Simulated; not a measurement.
Reactions of `[NH2][Ga]([F])[Cl]`.

Program: an electronic-structure code. Geometries: PBE0-D4/def2-TZVP. ΔE: electronic, gas phase. CBS: MP2 limit from def2 TZ/QZ plus the TZ coupled-cluster correction, frozen cores. This one scheme is used for every species. For Ga, Ge outer-core shells are correlated without core-valence functions, which leaves a few kJ/mol of doubt a bond. Scalar relativity is left out up to krypton. One conformer a species, not always the lowest.

Order these by ΔE at CCSD(T)/CBS, lowest first. (Best estimate.)
A. `[NH2][Ga]([F])[Cl]` + `C#C[SiH2]CO` → `O[CH2][Ga]([F])[Cl]` + `C#C[SiH2]N`
B. `[NH2][Ga]([F])[Cl]` + `BO[CH2][GeH3]` → `[F][Ga]([Cl])[GeH3]` + `BOCN`
C. `[NH2][Ga]([F])[Cl]` + H₂S → `[F][Ga]([SH])[Cl]` + NH₃
D. `[NH2][Ga]([F])[Cl]` + `CC[SiH2]C` → `C[SiH2][Ga]([F])[Cl]` + `CCN`
E. `[NH2][Ga]([F])[Cl]` + `C=C[SiH2][GeH3]` → `[NH2][Ga]([F])[GeH3]` + `C=C[SiH2]Cl`

C (-45.9 kJ/mol), E (-20.2 kJ/mol), A (-5.5 kJ/mol), B (+6.6 kJ/mol), D (+73.5 kJ/mol).

Largest T1 diagnostic: 0.013, for `[NH2][Ga]([F])[GeH3]`.

Wall times of runs on species here: PBE0-D4/def2-TZVP vibrational analysis (14 runs), 2.9 s to 4.5 min each. They ran on 2 to 4 threads of various AMD EPYC, Arm Neoverse and Intel Xeon processors (where recorded), plus one NVIDIA H100 GPU for one of the runs. Some shared hosts and GPUs; development build.
